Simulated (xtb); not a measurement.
xtb input (GFN2-xTB):

```bash
xtb mol.xyz --gfn 2 --ohess tight --chrg 1 --uhf 1
```
mol.xyz:
```
3

Sn    -0.01386640    -0.02458758     1.12466685
I      1.03348493    -1.87164834    -0.55765802
I     -1.04459433     1.88335315    -0.58787465
```

Output:

```
-----------------------------------------------------------
     |                   =====================                   |
     |                           x T B                           |
     |                   =====================                   |
     |                         S. Grimme                         |
     |          Mulliken Center for Theoretical Chemistry        |
     |                    University of Bonn                     |
      -----------------------------------------------------------

   xtb is free software: you can redistribute it and/or modify it under
   the terms of the GNU Lesser General Public License as published by
   the Free Software Foundation, either version 3 of the License, or
   (at your option) any later version.

   xtb is distributed in the hope that it will be useful,
   but WITHOUT ANY WARRANTY; without even the implied warranty of
   MERCHANTABILITY or FITNESS FOR A PARTICULAR PURPOSE.  See the
   GNU Lesser General Public License for more details.

   Cite this work as:
   * C. Bannwarth, E. Caldeweyher, S. Ehlert, A. Hansen, P. Pracht,
     J. Seibert, S. Spicher, S. Grimme, WIREs Comput. Mol. Sci., 2020, 11,
     e01493. DOI: 10.1002/wcms.1493

   for GFN2-xTB:
   * C. Bannwarth, S. Ehlert and S. Grimme., J. Chem. Theory Comput., 2019,
     15, 1652-1671. DOI: 10.1021/acs.jctc.8b01176
   for GFN1-xTB:
   * S. Grimme, C. Bannwarth, P. Shushkov, J. Chem. Theory Comput., 2017,
     13, 1989-2009. DOI: 10.1021/acs.jctc.7b00118
   for GFN0-xTB:
   * P. Pracht, E. Caldeweyher, S. Ehlert, S. Grimme, ChemRxiv, 2019, preprint.
     DOI: 10.26434/chemrxiv.8326202.v1
   for GFN-FF:
   * S. Spicher and S. Grimme, Angew. Chem. Int. Ed., 2020, 59, 15665-15673.
     DOI: 10.1002/anie.202004239

   for ALPB and GBSA implicit solvation:
   * S. Ehlert, M. Stahn, S. Spicher, S. Grimme, J. Chem. Theory Comput.,
     2021, 17, 4250-4261. DOI: 10.1021/acs.jctc.1c00471

   for ddCOSMO and CPCM-X implicit solvation:
   * M. Stahn, S. Ehlert, S. Grimme, J. Phys. Chem. A,
     2023, XX, XXXX-XXXX. DOI: 10.1021/acs.jpca.3c04382

   for DFT-D4:
   * E. Caldeweyher, C. Bannwarth and S. Grimme, J. Chem. Phys., 2017,
     147, 034112. DOI: 10.1063/1.4993215
   * E. Caldeweyher, S. Ehlert, A. Hansen, H. Neugebauer, S. Spicher,
     C. Bannwarth and S. Grimme, J. Chem. Phys., 2019, 150, 154122.
     DOI: 10.1063/1.5090222
   * E. Caldeweyher, J.-M. Mewes, S. Ehlert and S. Grimme, Phys. Chem. Chem. Phys.
     2020, 22, 8499-8512. DOI: 10.1039/D0CP00502A

   for sTDA-xTB:
   * S. Grimme and C. Bannwarth, J. Chem. Phys., 2016, 145, 054103.
     DOI: 10.1063/1.4959605

   in the mass-spec context:
   * V. Asgeirsson, C. Bauer and S. Grimme, Chem. Sci., 2017, 8, 4879.
[...]
     2  53 I    1.497 --     1 Sn   1.153     3 I    0.344
     3  53 I    1.497 --     1 Sn   1.153     2 I    0.344
 ---------------------------------------------------------------------------

Topologies differ in total number of bonds
Writing topology from bond orders to xtbtopo.mol

molecular dipole:
                 x           y           z       tot (Debye)
 q only:       -0.032      -0.010       1.124
   full:       -0.069      -0.014       3.766       9.573
molecular quadrupole (traceless):
                xx          xy          yy          xz          yz          zz
 q only:       -3.053      -3.182       0.934      -0.104      -0.060       2.120
  q+dip:       -4.619       2.013      -7.146      -0.317      -0.045      11.766
   full:       -1.889       4.011      -6.920      -0.234      -0.012       8.810

           -------------------------------------------------
          |                Geometry Summary                 |
           -------------------------------------------------

      molecular mass/u    :      372.5190564
   center of mass at/Å    :       -0.0079117      -0.0042515      -0.0364622
  moments of inertia/u·Å² :        0.3275159E+03   0.9681817E+03   0.1295698E+04
rotational constants/cm⁻¹ :        0.5147119E-01   0.1741164E-01   0.1301047E-01

           -------------------------------------------------
          |               Frequency Printout                |
           -------------------------------------------------
 projected vibrational frequencies (cm⁻¹)
eigval :       -0.00    -0.00    -0.00     0.00     0.00     0.00
eigval :       32.58   149.16   185.53
 reduced masses (amu)
   1:123.99   2:126.57   3:123.46   4:123.31   5:126.36   6:122.90   7:125.75   8:122.73
   9:122.48
 IR intensities (km·mol⁻¹)
   1:  3.40   2:  0.24   3:  3.98   4:  8.35   5:  0.72   6:  6.51   7:  3.19   8: 16.13
   9: 13.55
 Raman intensities (Ä⁴*amu⁻¹)
   1:  0.00   2:  0.00   3:  0.00   4:  0.00   5:  0.00   6:  0.00   7:  0.00   8:  0.00
   9:  0.00
 output can be read by thermo (or use thermo option).
 writing <g98.out> molden fake output.
 recommended (thermochemical) frequency scaling factor: 1.0
           -------------------------------------------------
          |             Thermodynamic Functions             |
           -------------------------------------------------

c2v symmetry found (for desy threshold:  0.10E+00) used in thermo

          ...................................................
          :                      SETUP                      :
          :.................................................:
          :  # frequencies                           3      :
          :  # imaginary freq.                       0      :
          :  linear?                             false      :
          :  only rotor calc.                    false      :
          :  symmetry                              c2v      :
          :  rotational number                       2      :
          :  scaling factor                  1.0000000      :
          :  rotor cutoff                   50.0000000 cm⁻¹ :
          :  imag. cutoff                  -20.0000000 cm⁻¹ :
          :.................................................:

    mode    ω/cm⁻¹     T·S(HO)/kcal·mol⁻¹    T·S(FR)/kcal·mol⁻¹   T·S(vib)
   ------------------------------------------------------------------------
       1     32.58    -1.68924 ( 15.27%)    -1.18325 ( 84.73%)    -1.26054
       2    149.16    -0.79990 ( 98.75%)    -0.73272 (  1.25%)    -0.79907
       3    185.53    -0.67741 ( 99.48%)    -0.66809 (  0.52%)    -0.67736
   ------------------------------------------------------------------------
Note: The following floating-point exceptions are signalling: IEEE_UNDERFLOW_FLAG IEEE_DENORMAL
normal termination of xtb

   temp. (K)  partition function   enthalpy   heat capacity  entropy
                                   cal/mol     cal/K/mol   cal/K/mol   J/K/mol
 298.15  VIB   22.6                 1318.092      4.892      9.180
         ROT  0.774E+06              888.752      2.981     29.927
         INT  0.175E+08             2206.844      7.873     39.107
         TR   0.696E+28             1481.254      4.968     43.618
         TOT                        3688.0982    12.8412    82.7257   346.1244

       T/K    H(0)-H(T)+PV         H(T)/Eh          T*S/Eh         G(T)/Eh
   ------------------------------------------------------------------------
    298.15    0.587736E-02    0.671406E-02    0.393057E-01   -0.325916E-01
   ------------------------------------------------------------------------

         :::::::::::::::::::::::::::::::::::::::::::::::::::::
         ::                  THERMODYNAMIC                  ::
         :::::::::::::::::::::::::::::::::::::::::::::::::::::
         :: total free energy          -9.421140257647 Eh   ::
         ::.................................................::
         :: total energy               -9.388548659191 Eh   ::
         :: zero point energy           0.000836705292 Eh   ::
         :: G(RRHO) w/o ZPVE           -0.033428303748 Eh   ::
         :: G(RRHO) contrib.           -0.032591598456 Eh   ::
         :::::::::::::::::::::::::::::::::::::::::::::::::::::

optimized geometry written to: xtbopt.xyz

           -------------------------------------------------
          | TOTAL ENERGY               -9.388548659191 Eh   |
          | TOTAL ENTHALPY             -9.381834595384 Eh   |
          | TOTAL FREE ENERGY          -9.421140257647 Eh   |
          | GRADIENT NORM               0.000005205459 Eh/α |
          | HOMO-LUMO GAP               4.466234033650 eV   |
           -------------------------------------------------

------------------------------------------------------------------------
------------------------------------------------------------------------
 total:
 SCF:
 ANC optimizer:
 analytical hessian:
```
